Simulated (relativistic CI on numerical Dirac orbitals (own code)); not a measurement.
# Hyperfine structure of Pa44+, mass number 231

Method of calculation: Dirac-Coulomb-Breit CI, separate exchange-only KLI orbitals for each configuration, model QED (radiative potential, 1s self-energy scaled to tabulated hydrogen-like ionisation energies), unscaled Slater integrals (own radial code, finite nucleus).

Configurations in the expansion (outside the closed core [Ar] 3d10): 4s2 4p6 4d10 4f, 4s2 4p6 4d9 4f2, 4s2 4p5 4d10 4f2, 4s2 4p6 4d10 5s, 4s2 4p6 4d10 5p, 4s 4p6 4d10 4f2, 4s2 4p4 4d10 4f3, 4s2 4p6 4d10 5d, 4s2 4p6 4d9 4f 5s, 4s2 4p6 4d8 4f2 5s, 4s2 4p6 4d10 5f, 4s2 4p6 4d9 5s2, 4s2 4p6 4d9 4f 5p, 4p6 4d10 4f3, 4s2 4p6 4d9 5s 5p, 4s2 4p6 4d10 5g. Levels of other configurations are missing.

Nuclear spin I = 3/2, μ = 1.99 μN, Q = -1.72 b (tables of Stone and Pyykkö). The electronic factors are computed for point nuclear moments, without core polarisation or the Bohr-Weisskopf and QED corrections.

```
                  Level  E (cm⁻¹)  A (MHz)  B (MHz)
4s2 4p6 4d10 4f 2F°_5/2         0    16130   -22100
4s2 4p6 4d10 4f 2F°_7/2    115247     8609   -24300
 4s2 4p6 4d9 4f2 4F_3/2   2245128     5474     4070
 4s2 4p6 4d9 4f2 4P_1/2   2359309    49870
```

Levels with J = 0, under 50 % of one LS term, or S terms without an open s electron are left out. Small factors come from cancelling terms and can be off by tens of per cent or more.

At this charge energies of transitions that change n are usually good to better than 1 %, and those within a shell (Δn = 0) to a few per cent.

Problem. Give the hyperfine levels of 4s2 4p6 4d10 4f 2F°_5/2 relative to its centre of gravity.

Solution. With K = F(F + 1) − I(I + 1) − J(J + 1), E = AK/2 + B[¾K(K + 1) − I(I + 1)J(J + 1)]/[2I(2I − 1)J(2J − 1)]: F = 1: -100200, F = 2: -50220, F = 3: 8136, F = 4: 54960 MHz.

LS names give the leading component of a level, which can be under half, so a name can repeat, a term be missing and a line seem to break the LS rules.

Time and hardware: the run behind this took 1.1 s of wall time on one thread (processor not recorded).
